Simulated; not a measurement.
Species: Pu30+. Configuration: [Kr] 4d10 4f13 5s2 5p3 (not the ground configuration). All-electron calculation, scalar-relativistic Kohn-Sham, BLYP, spin-polarised, spherical densities, finite nucleus; open shells are filled with parallel spins first (spin-orbit coupling, left out, can overturn this in heavy ions); Fermi nuclear charge, rms radius 5.8948 fm. Program: a radial shooting solver on a logarithmic mesh with Libxc functionals.

Unscreened Slater integrals over Kohn-Sham orbitals (hartree). They are taken over the spin-up orbitals.

| integral | value |
|---|---|
| F0(5p,5p) | 1.3983 |
| F2(5p,5p) | 0.75290 |
| F0(5p,5s) | 1.4518 |
| G1(5p,5s) | 0.96728 |
| F0(5p,4f) | 1.7039 |
| F2(5p,4f) | 0.56770 |
| G2(5p,4f) | 0.17211 |
| G4(5p,4f) | 0.16256 |
| F0(5p,4d) | 1.6943 |
| F2(5p,4d) | 0.58364 |
| G1(5p,4d) | 0.16504 |
| G3(5p,4d) | 0.16913 |
| F0(5s,5s) | 1.5159 |
| F0(5s,4f) | 1.8158 |
| G3(5s,4f) | 0.21029 |
| F0(5s,4d) | 1.8046 |
| G2(5s,4d) | 0.21717 |
| F0(4f,4f) | 2.7734 |
| F2(4f,4f) | 1.4496 |
| F4(4f,4f) | 0.94086 |
| F6(4f,4f) | 0.68667 |
| F0(4f,4d) | 2.6895 |
| F2(4f,4d) | 1.3415 |
| F4(4f,4d) | 0.87080 |
| G1(4f,4d) | 1.4415 |
| G3(4f,4d) | 0.97025 |
| G5(4f,4d) | 0.70552 |
| F0(4d,4d) | 2.6515 |
| F2(4d,4d) | 1.3527 |
| F4(4d,4d) | 0.91544 |

Derived for the open shells (J is the average intra-shell exchange parameter used in DFT+U). 4f: F4/F2 = 0.649, F6/F2 = 0.474, J = (286 F2 + 195 F4 + 250 F6)/6435 = 0.1196 hartree. 5p: J = F2/5 = 0.1506 hartree.

Cost: the calculation behind this took 0.32 s (wall time) on one thread (processor not recorded).
